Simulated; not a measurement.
Results at the PBE0-D4/def2-TZVP geometry: HOMO–LUMO gap (B3LYP/def2-TZVPP) 3.47 eV; HOMO energy (PBE0/def2-TZVPP) -5.60 eV; LUMO energy (PBE0/def2-TZVPP) -1.76 eV.

Question: Which molecule gave them?
A. `OC[NH][GeH3]`
B. `C[SiH]1[SiH2]C1=O`
C. `[SiH3]C1=CO[SiH2]1`
D. `O=C1C[SiH]1[SiH3]`

Answer: B. The others give `OC[NH][GeH3]`: 7.40, -7.20, 0.72; `[SiH3]C1=CO[SiH2]1`: 6.26, -7.22, -0.51; `O=C1C[SiH]1[SiH3]`: 4.31, -6.35, -1.64.

B3LYP here is the variant with VWN-RPA as its local correlation; programs differ in this.

Wall time of a run on species here: PBE0-D4/def2-TZVP vibrational analysis, 2.8 min. It ran on 4 threads (processor not recorded). Development build of the program.
